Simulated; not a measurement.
`[CH3][AlH][Se]C` + `[CH3][Sc]([CH3])[OH]` → `C[Se][AlH][OH]` + `[CH3][Sc]([CH3])[CH3]`  (redistribution)

Isolated molecules relaxed with PBE0-D4/def2-TZVP; ΔE leaves out vibrations. CBS: MP2 limit from def2 TZ/QZ plus the TZ coupled-cluster correction, frozen cores. DFT in def2-TZVPP. B3LYP here is the variant with VWN-RPA as its local correlation; programs differ in this. For Sc, Se outer-core shells are correlated without core-valence functions, which leaves a few kJ/mol of doubt a bond. Scalar relativity is left out up to krypton. Each species was taken in one conformer, which may not be the lowest.

| level | ΔE (kcal/mol) |
| --- | --- |
| PBE | 15.9 |
| PBE0 | 15.9 |
| B3LYP | 15.5 |
| HF/def2-QZVPP | 15.7 |

(1) What does CCSD(T)/CBS give? (An estimate is asked.)

Largest T1 diagnostic among the species: 0.013.

Answers

(1) The calculation gave: +15.7 kcal/mol. The listed levels differ from it by 0.2, 0.2, -0.2, 0.0 kcal/mol.

In def2-TZVPP, CCSD(T) changes the Hartree–Fock value by +0.9 kcal/mol (the triples alone add +0.3 kcal/mol) and MP2 changes it by +1.2 kcal/mol.

CCSD(T)/CBS has its own doubt, a few kJ/mol and more with outer-core shells, so smaller differences from it don't rank the levels.

Wall-clock times of runs on species here (9 to 13 atoms): PBE0-D4/def2-TZVPP single point (4 runs), 2.2 to 4.7 s each; PBE0-D4/def2-TZVP vibrational analysis (3 runs), 1.8 to 3.1 min each. They ran on 4 threads of various Arm Neoverse and Intel Xeon processors. The hosts were shared, and the program was a development build.
